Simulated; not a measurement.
Gas-phase electronic energies from the program, PBE0-D4/def2-TZVP geometries. CBS: MP2 limit from def2 TZ/QZ plus the TZ coupled-cluster correction, frozen cores. Functionals use def2-TZVPP. Scalar relativity is left out up to krypton. Each species was taken in one conformer, which may not be the lowest.

`[SiH3]C1(Cl)C[SiH2]1` + `O[CH2][ZnH]` → `[SiH3]O[CH2][ZnH]` + `ClC1C[SiH2]1`  (ligand exchange at the Si–C bond)

```json
{"species": "`[SiH3]C1(Cl)C[SiH2]1`", "PBE-D4 energy (Eh)": "-1119.03133"}
{"species": "`O[CH2][ZnH]`", "PBE-D4 energy (Eh)": "-1894.73795"}
{"species": "`[SiH3]O[CH2][ZnH]`", "PBE-D4 energy (Eh)": "-2185.31912"}
{"species": "`ClC1C[SiH2]1`", "PBE-D4 energy (Eh)": "-828.47800"}
```

(1) Work out ΔE.

Largest T1 diagnostic among the species: 0.014.

## Answers

(1) ΔE = (-2185.31912) + (-828.47800) − (-1119.03133) − (-1894.73795) = -0.02784 Eh = -17.5 kcal/mol. CCSD(T)/CBS gives -20.3 kcal/mol.

From PBE to PBE0 (25 % exact exchange), in def2-TZVPP and without D4, ΔE moves by −1.3 kcal/mol. The D4 term adds +1.8 kcal/mol with B3LYP and +1.0 kcal/mol with PBE0; it sums over pairs of atoms, weighted by their polarisabilities, and B3LYP, whose exchange is more repulsive, gets the larger term. In def2-TZVPP, CCSD(T) changes the Hartree–Fock value by +6.1 kcal/mol (the triples alone add +1.0 kcal/mol) and MP2 by +6.4 kcal/mol.

B3LYP here is the variant with VWN-RPA as its local correlation; programs differ in this.

Wall-clock times of runs on species here (7 to 12 atoms): PBE-D4/def2-TZVPP single point (4 runs), 1.9 to 3.6 s each; CCSD(T)/def2-TZVPP single point (2 runs), 24 s to 3.9 min each. They ran on 2 to 4 threads of various Arm Neoverse and Intel Xeon processors. The hosts were shared, so the times are rough. The program was a development build.
